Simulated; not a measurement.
`B[O][GaH2]` + `N#CO` → `BOC#N` + `[OH][GaH2]` at 700 K and 1 bar (ligand exchange at a B–O bond).

Program: an electronic-structure code. Geometries: PBE0-D4/def2-TZVP. ΔE: electronic, gas phase. CCSD(T)/CBS is the MP2 limit (def2-TZVPP, def2-QZVPP) plus CCSD(T) − MP2 in def2-TZVPP, frozen cores. This one scheme is used for every species. For Ga outer-core shells are correlated without core-valence functions, which leaves a few kJ/mol of doubt a bond. Scalar relativity is left out up to krypton. Each species was taken in one conformer, which may not be the lowest.

| species | CCSD(T)/CBS energy (Eh) | H − E (kJ/mol) | S (J/(mol·K)) |
| --- | --- | --- | --- |
| `B[O][GaH2]` | -2026.35181 | 156.8 | 397.0 |
| `N#CO` | -168.48100 | 90.2 | 286.3 |
| `BOC#N` | -193.90056 | 136.3 | 340.6 |
| `[OH][GaH2]` | -2000.92981 | 111.5 | 322.8 |

H − E and S are ideal-gas, rigid-rotor, harmonic terms from PBE0-D4/def2-TZVP, for one conformer and one mirror image of each species. 1 Eh = 2625.50 kJ/mol, R = 8.31446 J/(mol·K).

**Question.** By hand: ΔE, ΔH, ΔS and ΔG.

**Answer.** ΔE = (-193.90056) + (-2000.92981) − (-2026.35181) − (-168.48100) = 0.00244 Eh = 6.4 kJ/mol. Δ(H − E) = 136.3 + 111.5 − 156.8 − 90.2 = 0.8, so ΔH = 7.2 kJ/mol. ΔS = 340.6 + 322.8 − 397.0 − 286.3 = -19.9 J/(mol·K). ΔG = 7.2 − 700 × (-19.9)/1000 = 21.1 kJ/mol.

**Question.** By hand: the equilibrium constant, and the temperature at which ΔG would vanish if ΔH and ΔS stayed fixed.

**Answer.** log₁₀ K = −ΔG/(RT ln 10) = -1.6. ΔH and −TΔS have one sign here, so there is no such temperature.

TΔS isn't small against ΔH here. A doubt of 5 kJ/mol in ΔE shifts log₁₀ K by 0.4 here. Other conformers and mirror images would add mixing entropy, several J/(mol·K) or more a flexible species. These are equilibria of isolated gas molecules and say nothing of rates. Largest T1 diagnostic: 0.016 (customary marks: 0.02 for closed shells, 0.045 for open ones).

Wall-clock times of runs on species here (4 to 7 atoms): PBE0-D4/def2-TZVPP single point (4 runs), 1.6 to 3.7 s each; PBE0-D4/def2-TZVP relaxation (4 runs), 13 to 61 s each; MP2/def2-QZVPP single point (2 runs), 9 to 24 s each; PBE0-D4/def2-TZVP vibrational analysis (4 runs), 22 s to 1.9 min each. They ran on 2 threads of various AMD EPYC and Arm Neoverse processors (where recorded). Some hosts were shared, so the times are rough. The program was a development build.
